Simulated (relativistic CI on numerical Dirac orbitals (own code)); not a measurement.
Radial Dirac CI calculation of Og IV.

Command:

```sh
python run_levels.py task.json out
```

Input:

```
atom Og  Z=118  charge=3  electrons=115
nucleus A=295  rms_radius_fm=6.1352
hamiltonian dirac-coulomb  breit=on  qed=off  c_scale=1
orbitals kli  potential=per-configuration
slater_scale 1
correlation none
mixing on
grid step=0.0125 r_max=80.9
scf mixing=0.4 start=green max_iterations=150 tolerance=2e-08 node_fill=0.05
configurations
  [Rn] 5f14 6d10 7s2 7p3
end
```

Output:

```
SCF 1: [Rn] 5f14 6d10 7s2 7p3
 iter      energy (Ha)   residual   last orbital (Ha)
    1    -54713.082734   3.98e+00     -2.02923
    2    -54791.914998   1.87e+00     -1.38905
    3    -54802.808248   6.11e-01     -1.22248
    4    -54804.130099   1.22e-01     -1.24294
    5    -54804.151761   3.60e-02     -1.22793
    6    -54804.155033   1.13e-02     -1.21928
    7    -54804.159426   5.30e-03     -1.22313
    8    -54804.158294   1.91e-04     -1.22200
    9    -54804.158301   1.35e-05     -1.22189
   10    -54804.158299   5.91e-06     -1.22190
   11    -54804.158300   3.44e-07     -1.22190
   12    -54804.158300   2.06e-08     -1.22190
   13    -54804.158300   1.03e-09     -1.22190
orbital energies (Ha): 6s -9.1830  6p1/2 -7.4495  6p3/2 -4.7346  6d3/2 -2.6215  6d5/2 -2.3651  7s -2.1374  7p1/2 -1.6527  7p3/2 -1.2219
configuration averages (Ha): Dirac-Coulomb, Breit, QED
  7p3                         -54804.158300   98.987228    0.000000
levels: no., configuration, term, J, E (cm-1), weight
   1 7p3                    2P*  3/2              0.0  0.46
   2 7p3                    4S*  3/2          92331.2  0.54
   3 7p3                    2D*  5/2          99884.9  1.00
   4 7p3                    2P*  1/2         110859.8  1.00
   5 7p3                    2P*  3/2         208423.4  0.53
lowest total energy -54705.632185 Ha
end: converged
```

Against the reference input this run has: QED terms off. The reference run ends at -54637.284228 Ha with Breit and QED terms.

With so few configurations and no correlation, terms lie too far apart (by 10 to 50 % or more near neutrality), their order can be wrong, and levels of other configurations are missing.
